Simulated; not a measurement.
Basis-set extrapolation for C3H8ClFOSi (`CC(C)O[SiH](F)Cl`) (PBE0-D4/def2-TZVP geometry, frozen core). Multiplicity 1, RHF reference.

```csv
,def2-TZVPP,def2-QZVPP
HF,-1041.329944,-1041.366415
MP2 correlation,-1.312208,-1.418433
CCSD(T) correlation,-1.420471,not run
```

Energies in hartree. Use E(X) = E(∞) + A·exp(−7.88·√X) for Hartree–Fock and E(X) = E(∞) + B·X^(−2.97) for correlation, with X = 3 and 4, and add CCSD(T) minus MP2 of the smaller set to the MP2 limit.

Problem. What is the CCSD(T) energy at the basis-set limit?

Solution. HF limit: -1041.366415 + (-0.036471) × 0.13774 = -1041.37144. MP2 limit: -1.418433 + (-0.106225) × 0.74074 = -1.49712. Higher-order term: -1.420471 − (-1.312208) = -0.10826. Total: -1042.97682 hartree, 6.16 eV below CCSD(T)/def2-TZVPP.

Wall-clock time of a run on this molecule: PBE0-D4/def2-TZVP relaxation, 2.4 min. It ran on one NVIDIA H100 GPU, with 2 threads of AMD EPYC 7R13. Shared host and GPU; development build.
